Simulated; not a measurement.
Reactions of C2H5F, SMILES `CCF`.

Gas-phase electronic energies from the program, PBE0-D4/def2-TZVP geometries. CCSD(T)/CBS is the MP2 limit (def2-TZVPP, def2-QZVPP) plus CCSD(T) − MP2 in def2-TZVPP, frozen cores. This one scheme is used for every species, atoms too. Functionals use def2-TZVPP. No spin–orbit coupling; open shells (•) take unrestricted orbitals. Spin–orbit coupling would lower the free atoms: a little for C, F. For Ga, Mg, Ti outer-core shells are correlated without core-valence functions, so the limit isn't a true one: a few kJ/mol of doubt a bond, and 10 to 20 or more in all where bonds break to atoms. Scalar relativity is left out up to krypton. One conformer a species, not always the lowest.

| reaction | MP2/CBS(def2) (kJ/mol) | B2PLYP (kJ/mol) | CCSD(T)/CBS(def2) (kJ/mol) |
| --- | --- | --- | --- |
| `CCF` + `[OH][AlH2]` → `C[O][AlH2]` + fluoromethane | 82 | 72 | 77 |
| `CCF` → fluoromethane + `[CH2]` (triplet) | 463 | 443 | 451 |
| `CCF` + `[F][GaH][SH]` → `C[CH2][Ga]([F])[SH]` + H–F | -89 | -57 | -76 |
| `CCF` → CH₄ + `[CH]F` | 393 | 366 | 367 |
| `CCF` + `C#CCO` → `C#CCOCF` + CH₄ | 2 | -2 | 1 |
| `CCF` → 2 C• + F• + 5 H• | 3049 | 2992 | 3016 |
| `CCF` + `CB(O)O` → `CB(O)OCF` + CH₄ | 10 | 5 | 8 |
| `CCF` → `[CH2]F`• + `[CH3]`• | 433 | 400 | 417 |
| `CCF` + `[OH][Ti]([F])([F])[F]` → `CC[O][Ti]([F])([F])[F]` + H–F | -28 | -13 | -21 |
| `CCF` + `[CH3][Mg][OH]` → `C[O][Mg][CH3]` + fluoromethane | 80 | 71 | 74 |

Largest T1 diagnostic: 0.023, for `[OH][Ti]([F])([F])[F]`.

Wall-clock times of runs on species here (2 to 12 atoms): PBE0-D4/def2-TZVPP single point (20 runs), 0.15 to 5.5 s each on 2 to 4 threads, plus one NVIDIA H100 GPU for one of the runs; PBE0-D4/def2-TZVP vibrational analysis (19 runs), 1.2 s to 3.8 min each on 2 to 4 threads, plus one NVIDIA H100 GPU for one of the runs. They ran on various AMD EPYC, Arm Neoverse and Intel Xeon processors (where recorded). Some hosts and some GPUs were shared, and the program was a development build.
